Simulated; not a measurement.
CH₃FGeOS (`F[C]1(S)[O][GeH2]1`), relaxed with RKS PBE0-D4/def2-TZVP from a PBE-D4/def2-SVP geometry. The force threshold is 0.005 eV/Å; the program also tests the step.

Charge 0, multiplicity 1.

Start:

```xyz
8

F     0.002    1.589   -0.949
C    -0.345    0.358   -0.448
S    -2.077    0.341    0.114
O     0.041   -0.694   -1.151
Ge    1.099   -0.626    0.524
H    -2.010    1.562    0.716
H     0.739   -1.970    1.211
H     2.552   -0.560   -0.017
```

Question: By how much does the energy fall, and how many steps does the optimiser take? (Estimate.)

Answer: The calculation gave: 9.10 kJ/mol, in 7 steps, 1 of them rejected.

Question: Which bonds change most? (An estimate is asked.)

Answer: the program gave: O4–Ge5 from 1.982 to 1.876 Å; C2–Ge5 from 2.000 to 1.931 Å; C2–O4 from 1.323 to 1.354 Å; C2–S3 from 1.821 to 1.793 Å.

Question: Give the relaxed structure. (An estimate is asked.)

Answer: the program gave:
```xyz
8

F     0.023    1.565   -0.977
C    -0.325    0.372   -0.424
S    -2.047    0.362    0.073
O     0.030   -0.705   -1.164
Ge    1.058   -0.690    0.406
H    -1.968    1.492    0.793
H     0.702   -1.903    1.262
H     2.526   -0.493    0.031
```

Wall time of a run on this molecule (8 atoms): PBE0-D4/def2-TZVP relaxation, 32 s. It ran on 4 threads of Arm Neoverse V1. The host was shared with other jobs. The program was a development build.
